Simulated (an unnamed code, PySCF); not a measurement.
Reaction R1 + 0.5 R2 → P1, each structure at its B3LYP-D3(BJ)/def2-TZVP stationary point, reached from a drawn start (curvature not checked).
R1, OTi (SMILES [O]=[Ti]) (charge 0, multiplicity 3):
```xyz
2

Ti    -0.0091    -0.0183    -0.8060
O      0.0091     0.0183     0.8060
```
P1, O2Ti (SMILES [O]=[Ti]=[O]) (charge 0, multiplicity 1):
```csv
atom,x (Å),y (Å),z (Å)
Ti,0.0041,0.0055,-0.6121
O,1.3578,-0.0063,0.3152
O,-1.3620,0.0008,0.2969
```
R2, O2 (SMILES O=O) (charge 0, multiplicity 3):
```xyz
2

O      0.00000     0.00000     0.60215
O      0.00000     0.00000    -0.60215
```

P less R. No zero-point or thermal terms; singlets are restricted closed shells; open shells are unrestricted; no spin–orbit coupling. The spin states of the d-block species are the ones drawn and need not be the lowest.

Frozen-core correlation throughout. CBS(a, b) extrapolates the correlation energy as X⁻³ and adds the Hartree–Fock energy of set b.

Programs: unnamed code (Gaussian orbitals); PySCF for the D3/D4 terms. All values are computed, each at the level named.

PBE/def2-TZVPP gives -87.07 kcal/mol for the reaction energy.

Q: How do the other levels lie against it? Give each less PBE: PBE-D3(BJ)/def2-TZVPP, r2SCAN/def2-TZVPP, PBE0/def2-TZVPP, wB97M-V/def2-TZVPP, B2PLYP/def2-TZVPP, MP2/CBS(def2-TZVPP, def2-QZVPP), CCSD(T)/CBS(def2-TZVPP, def2-QZVPP).

A: PBE-D3(BJ)/def2-TZVPP -0.34; r2SCAN/def2-TZVPP 5.22; PBE0/def2-TZVPP 13.79; wB97M-V/def2-TZVPP 9.89; B2PLYP/def2-TZVPP 1.30; MP2/CBS(def2-TZVPP, def2-QZVPP) -14.79; CCSD(T)/CBS(def2-TZVPP, def2-QZVPP) 5.21 kcal/mol. 5 of 7 lie above PBE; the widest gap is to MP2/CBS(def2-TZVPP, def2-QZVPP).

The unnamed code is a quantum-chemistry and plane-wave program.
